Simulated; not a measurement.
InMe2(NH2) (C₂H₈InN). Total charge 0; singlet. Geometry r2SCAN-D4/def2-SVP; atoms count from 1.

| atom | x (Å) | y (Å) | z (Å) |
| --- | --- | --- | --- |
| In1 | -0.003 | 0.043 | -0.042 |
| C2 | 1.988 | -0.320 | 0.725 |
| H3 | 2.661 | 0.502 | 0.440 |
| H4 | 2.385 | -1.260 | 0.311 |
| H5 | 1.976 | -0.409 | 1.822 |
| C6 | -1.905 | -0.912 | 0.355 |
| H7 | -2.643 | -0.621 | -0.407 |
| H8 | -2.279 | -0.599 | 1.343 |
| H9 | -1.806 | -2.007 | 0.359 |
| N10 | -0.105 | 1.567 | -1.385 |
| H11 | 0.682 | 2.143 | -1.669 |
| H12 | -0.952 | 1.873 | -1.855 |

In the def2 sets In takes a core potential; there is no spin–orbit coupling.

Question: Estimate the Mulliken populations from the PBE0/def2-TZVP orbitals of the program.

Answer: 
```tsv
atom	charge (e)
In1	0.84
C2	-0.67
H3	0.14
H4	0.14
H5	0.14
C6	-0.67
H7	0.14
H8	0.14
H9	0.14
N10	-0.81
H11	0.23
H12	0.23
```
Mulliken values depend strongly on the basis.

Question: And the Mayer bond orders between heavy atoms (over 0.3)?

Answer: In1–C2 0.89 (2.16 Å); In1–C6 0.89 (2.16 Å); In1–N10 0.99 (2.03 Å).
